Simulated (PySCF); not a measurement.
Finite-field polarisability of Si⁻ (silicon, charge -1)

[Ne] 3s2 3p3, high-spin 4S determinant. Calculation: PySCF 2.14, in def2-QZVPPD; no relativity, point nucleus. Frozen: [Ne]. Energy changes in a uniform field (μhartree):

| axis | F (au) | HF | MP2 | CCSD | CCSD(T) |
| --- | --- | --- | --- | --- | --- |
| x | 0.0014 | -96.866 | -93.527 | -94.985 | -95.304 |
| x | 0.0028 | -387.653 | -374.179 | -380.052 | -381.311 |

Task: Derive α along x at CCSD(T) from the two fields.

Result: With ΔE = −αF²/2 − γF⁴/24, α = −(16 ΔE(F) − ΔE(2F))/(6F²) = 97.24 bohr³.

Task: And the mean polarisability at each level?

Result: HF 98.83, MP2 95.43, CCSD 96.91, CCSD(T) 97.24 bohr³.

The polarisability of an anion needs two sets of diffuse s and p functions; this basis lacks them, so these values show the method and not the converged property.
